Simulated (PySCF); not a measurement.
## Frontier orbitals and the lowest excitations

Species: C3H6N2Si.
Structure used (GFN2-xTB), in Å, numbered top down from 1:
```
atom  x, y, z in Å
C1    -1.830   -0.863    0.467
C2    -0.852   -0.040    0.098
C3    -1.062    1.348    0.061
N4    -1.159    2.491    0.006
Si5    0.882   -0.616   -0.431
N6     1.921    0.640    0.102
H7    -2.810   -0.510    0.754
H8    -1.677   -1.929    0.497
H9     1.238   -1.829    0.303
H10    0.831   -0.876   -1.879
H11    1.607    1.597    0.066
H12    2.911    0.587   -0.070
```

The calculation used TDDFT CAM-B3LYP/def2-SVPD, vertical, gas phase, core orbitals frozen in the response in PySCF 2.14.0, density-fitted response routines.

Kohn–Sham orbitals with the atoms that hold most of them (Löwdin shares over 4%, at most four atoms; ? is withheld):

```csv
orbital,ε (eV),atoms
LUMO+2,1.15,"Si5 31%, C1 19%, C3 11%, H8 7%"
LUMO+1,0.80,"Si5 29%, H9 10%, N6 9%, H12 9%"
LUMO,?,?
HOMO,-9.15,"N6 56%, Si5 14%, H10 9%, H12 5%"
HOMO-1,-9.65,?
HOMO-2,-10.64,"N4 30%, C3 20%, C2 19%, Si5 14%"
HOMO-3,-11.75,"Si5 27%, H9 16%, H10 14%, N4 12%"
```

(1) Give the leading atoms of the LUMO.

(2) Which atoms hold the HOMO-1, and with what shares?

(3) What is the LUMO energy, and the HOMO–LUMO gap?

Results:

(1) C1 (bonded to C and 2 H) 34%; C2 (bonded to 2 C and Si) 25%; N4 (bonded to C) 13%; C3 (bonded to C and N) 11%. By element: carbon 70%, nitrogen 13% or more.

(2) C1 (bonded to C and 2 H) 27%; C2 (bonded to 2 C and Si) 25%; N4 (bonded to C) 20%; C3 (bonded to C and N) 13%. By element: carbon 66%, nitrogen 20% or more.

(3) ε(LUMO) = -0.63 eV; the gap is 8.52 eV (0.3129 hartree).

Question: How does S1 compare with the orbital gap of 8.52 eV?

Answer: S1 is at 5.68 eV (f = 0.0022), 2.83 eV below the gap, made of HOMO→LUMO (76%), HOMO-2→LUMO (21%). Without the coupling terms of the response equations the lowest excitation would equal the gap.

Question: One configuration dominates each of S1, S3 and S4. Which, and how do the shares of the two leading atoms of either orbital change from the occupied to the empty one?

Answer: 
- S1 (5.68 eV, f 0.0022), HOMO→LUMO (76%): N6 56% → at most 12%, Si5 14% → at most 12%, C1 at most 6% → 34%, C2 at most 6% → 25%
- S3 (6.30 eV, f 0.257), HOMO-1→LUMO (83%): C1 27% → 34%, C2 25% → 25%
- S4 (6.51 eV, f 0.015), HOMO→LUMO+1 (87%): N6 56% → 9%, Si5 14% → 29%, H9 at most 6% → 10%

One conformer stands for the species.

Time and hardware: the TDDFT CAM-B3LYP/def2-SVPD run behind this (12 atoms in its input) took 42 s (wall time) on one thread of Arm Neoverse N1, with a peak memory of 0.74 GiB. The host was shared with other jobs.
